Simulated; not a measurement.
Input (CCSD(T)/def2-SVPD):

Input:
```yaml
crystal:
  periodic: [false, false, false]
  atoms:
    - {symbol: I, position_ang: [-0.00000000, -0.00000000, -1.66521061]}
    - {symbol: I, position_ang: [0.00000000, 0.00000000, 1.66521061]}
basis:
  gaussian:
    orbitals: def2-SVPD
total_charge: -1
magnetization: {spin_polarized: true, initial_magnetization: 1}
correlation: {method: ccsd_t, electrons: outside_noble_gas}
output: {forces: true}
```

Output:

```
WARN dft: RAYON_NUM_THREADS=1 ignored (pool sized by the plan → 1); use --threads N
Functional definition: HF
integrals: 0.09 GiB planned
884 factors; integrals over basis functions are off by at most 1.4e-4 eV
mean field: 0.34 GiB planned
mean field evaluation 1: about -16147.2179 eV, gradient 6.5e0 eV
mean field evaluation 2: about -16147.2763 eV, gradient 6.4e0 eV
mean field evaluation 4: about -16147.5772 eV, gradient 7.2e-1 eV
mean field evaluation 8: about -16147.5880 eV, gradient 4.3e-3 eV
mean field evaluation 16: about -16147.4754 eV, gradient 2.8e0 eV
mean field evaluation 32: about -16146.6972 eV, gradient 4.3e0 eV
mean field evaluation 64: about -16145.3318 eV, gradient 2.3e-2 eV
mean field evaluation 96: about -16146.1639 eV, gradient 5.5e-3 eV
mean field evaluation 128: about -16145.3318 eV, gradient 3.6e-2 eV
mean field -16147.58802493 eV, -593.4129146879 hartree, gradient 2.1e-6 eV, S^2 0.769409; 9 other end points of the search recorded, 0 dependent functions left out
determinant -16147.58802493 eV, -593.4129146879 hartree, with singles and doubles -16153.78581483 eV, -593.6406792659 hartree
determinant -16146.16393257 eV, -593.3605802589 hartree, with singles and doubles -16152.50136384 eV, -593.5934765623 hartree
determinant -16145.33183321 eV, -593.3300011716 hartree, with singles and doubles -16151.75855235 eV, -593.5661787438 hartree
determinant -16144.58851112 eV, -593.3026845885 hartree, with singles and doubles -16151.09065918 eV, -593.5416341225 hartree
18 core orbitals not correlated
reference -16147.58802493 eV, -593.4129146879 hartree; 8, 7 occupied and 44, 45 virtual orbitals, 884 factors
densities: 0.30 GiB planned
second order -5.65190204 eV of doubles, -0.00000000 eV of singles
coupled cluster: 0.23 GiB planned
cycle   1  -6.19989760 eV  change   -1.0e-1 eV  update   2.5e-2
cycle   2  -6.21201227 eV  change   -1.2e-2 eV  update   8.2e-3
cycle   3  -6.21491434 eV  change   -2.9e-3 eV  update   4.1e-3
cycle   4  -6.21540015 eV  change   -4.9e-4 eV  update   8.5e-4
cycle   5  -6.21540926 eV  change   -9.1e-6 eV  update   3.4e-4
cycle   6  -6.21543036 eV  change   -2.1e-5 eV  update   1.2e-4
cycle   7  -6.21544262 eV  change   -1.2e-5 eV  update   4.0e-5
cycle   8  -6.21543807 eV  change    4.5e-6 eV  update   9.1e-6
cycle   9  -6.21543792 eV  change    1.5e-7 eV  update   2.7e-6
cycle  10  -6.21543821 eV  change   -2.8e-7 eV  update   9.0e-7
cycle  11  -6.21543805 eV  change    1.5e-7 eV  update   2.7e-7
perturbative correction -0.16235252 eV, -0.0059663450 hartree
the calculation of the forces begins
Total energy: -16153.96581550 eV, -593.6472941684 hartree
Atom 0 at    -0.000000    -0.000000    -1.665211 Å, force    -0.000000    -0.000000     0.035285 eV/Å
Atom 1 at     0.000000     0.000000     1.665211 Å, force     0.000000     0.000000    -0.035285 eV/Å
Dipole moment:     0.000000     0.000000    -0.000000 e Å
```
